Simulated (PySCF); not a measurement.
Compound: PhOCH2F, C₇H₇FO.
Bonds: F1–C2, C2–O3, O3–C4, C4–C5 (aromatic), C5–C6 (aromatic), C6–C7 (aromatic), C7–C8 (aromatic), C8–C9 (aromatic), C4–C9 (aromatic). Hydrogens: H10, H11 on C2; H12 on C5; H13 on C6; H14 on C7; H15 on C8; H16 on C9.

The same species was optimised twice, with GFN2-xTB and with PBE0-D3(BJ)/def2-SVP (PySCF), and the same property calculations (PySCF, gas phase) were run on both structures.

```json
{"coordinate": "O3–C4 (Å)", "GFN2-xTB": "1.384", "PBE0-D3(BJ)/def2-SVP": "1.366", "change": "-0.018"}
{"coordinate": "C4–C5 (Å)", "GFN2-xTB": "1.387", "PBE0-D3(BJ)/def2-SVP": "1.397", "change": "+0.010"}
{"coordinate": "C6–C7 (Å)", "GFN2-xTB": "1.382", "PBE0-D3(BJ)/def2-SVP": "1.392", "change": "+0.010"}
{"coordinate": "C8–C9 (Å)", "GFN2-xTB": "1.380", "PBE0-D3(BJ)/def2-SVP": "1.390", "change": "+0.010"}
{"coordinate": "C7–C8 (Å)", "GFN2-xTB": "1.386", "PBE0-D3(BJ)/def2-SVP": "1.396", "change": "+0.010"}
{"coordinate": "F1–C2 (Å)", "GFN2-xTB": "1.376", "PBE0-D3(BJ)/def2-SVP": "1.367", "change": "-0.009"}
{"coordinate": "C5–C6 (Å)", "GFN2-xTB": "1.386", "PBE0-D3(BJ)/def2-SVP": "1.395", "change": "+0.009"}
{"coordinate": "C2–O3 (Å)", "GFN2-xTB": "1.365", "PBE0-D3(BJ)/def2-SVP": "1.372", "change": "+0.007"}
{"coordinate": "C4–C9 (Å)", "GFN2-xTB": "1.392", "PBE0-D3(BJ)/def2-SVP": "1.397", "change": "+0.005"}
{"coordinate": "O3–C4–C5 (°)", "GFN2-xTB": "124.4", "PBE0-D3(BJ)/def2-SVP": "123.4", "change": "-1.0"}
{"coordinate": "O3–C4–C9 (°)", "GFN2-xTB": "115.5", "PBE0-D3(BJ)/def2-SVP": "116.2", "change": "+0.7"}
{"coordinate": "F1–C2–O3 (°)", "GFN2-xTB": "112.1", "PBE0-D3(BJ)/def2-SVP": "111.8", "change": "-0.3"}
{"coordinate": "C2–O3–C4 (°)", "GFN2-xTB": "119.3", "PBE0-D3(BJ)/def2-SVP": "119.0", "change": "-0.3"}
{"coordinate": "C5–C4–C9 (°)", "GFN2-xTB": "120.1", "PBE0-D3(BJ)/def2-SVP": "120.3", "change": "+0.2"}
{"coordinate": "C6–C7–C8 (°)", "GFN2-xTB": "119.6", "PBE0-D3(BJ)/def2-SVP": "119.4", "change": "-0.2"}
{"coordinate": "C7–C8–C9 (°)", "GFN2-xTB": "120.2", "PBE0-D3(BJ)/def2-SVP": "120.4", "change": "+0.2"}
{"coordinate": "C4–C9–C8 (°)", "GFN2-xTB": "119.9", "PBE0-D3(BJ)/def2-SVP": "119.8", "change": "-0.1"}
{"coordinate": "F1–C2–O3–C4 (°)", "GFN2-xTB": "-74", "PBE0-D3(BJ)/def2-SVP": "-77", "change": "-3"}
{"coordinate": "C2–O3–C4–C5 (°)", "GFN2-xTB": "13", "PBE0-D3(BJ)/def2-SVP": "22", "change": "+9"}
```

Rotational constants: A = 4117, B = 1067, C = 878.6 MHz (GFN2-xTB) against A = 4108, B = 1070, C = 874.1 MHz (PBE0-D3(BJ)/def2-SVP). Point groups within 0.08 Å: C1 and C1.

On the GFN2-xTB structure: HOMO (eV) -6.93 [PBE0/pcSseg-1]; LUMO (eV) -0.35 [PBE0/pcSseg-1]; dipole (D) 1.58 [PBE0/pcSseg-1]; GIAO shielding of F1 (ppm) 345.1 [PBE0/pcSseg-1]; GIAO shielding of C2 (ppm) 83.5 [PBE0/pcSseg-1]; GIAO shielding of O3 (ppm) 175.4 [PBE0/pcSseg-1]; GIAO shielding of C4 (ppm) 22.4 [PBE0/pcSseg-1]; GIAO shielding of C5/C9 (mean) (ppm) 66.1 [PBE0/pcSseg-1]; GIAO shielding of C6/C8 (mean) (ppm) 51.7 [PBE0/pcSseg-1]; GIAO shielding of C7 (ppm) 58.9 [PBE0/pcSseg-1].

Task: What do these properties become on the PBE0-D3(BJ)/def2-SVP structure?

Result: 
```csv
property,level,on GFN2-xTB,on PBE0-D3(BJ)/def2-SVP,change
HOMO (eV),PBE0/pcSseg-1,-6.93,-6.88,+0.05
LUMO (eV),PBE0/pcSseg-1,-0.35,-0.38,-0.03
dipole (D),PBE0/pcSseg-1,1.58,1.56,-0.02
"energy, GFN2-xTB geometry as zero (kcal/mol)",PBE0/pcSseg-1,0.0,-0.4,-0.4
GIAO shielding of F1 (ppm),PBE0/pcSseg-1,345.1,343.2,-1.9
GIAO shielding of C2 (ppm),PBE0/pcSseg-1,83.5,82.0,-1.5
GIAO shielding of O3 (ppm),PBE0/pcSseg-1,175.4,175.3,-0.1
GIAO shielding of C4 (ppm),PBE0/pcSseg-1,22.4,20.8,-1.6
GIAO shielding of C5/C9 (mean) (ppm),PBE0/pcSseg-1,66.1,63.5,-2.6
GIAO shielding of C6/C8 (mean) (ppm),PBE0/pcSseg-1,51.7,49.2,-2.5
GIAO shielding of C7 (ppm),PBE0/pcSseg-1,58.9,56.7,-2.2
```

The heavy atoms differ by 0.064 Å rms after alignment. Among bonds between heavy atoms O3–C4 changes most (-0.018 Å). Changes are differences of the printed values. Neither structure is proved a minimum here.

Conformer computed: `[F:1][CH2:2][O:3][c:4]1[cH:5][cH:6][cH:7][cH:8][cH:9]1`: F1–C2–O3–C4 -77°, C2–O3–C4–C5 22°.

Wall-clock times with 16 atoms in the input: PBE0/pcSseg-1 NMR shielding (2 runs), 21 s each; PBE0-D3(BJ)/def2-SVP geometry optimisation, 83 s. They ran on one thread (processor not recorded). Each time covers all that its run computed.
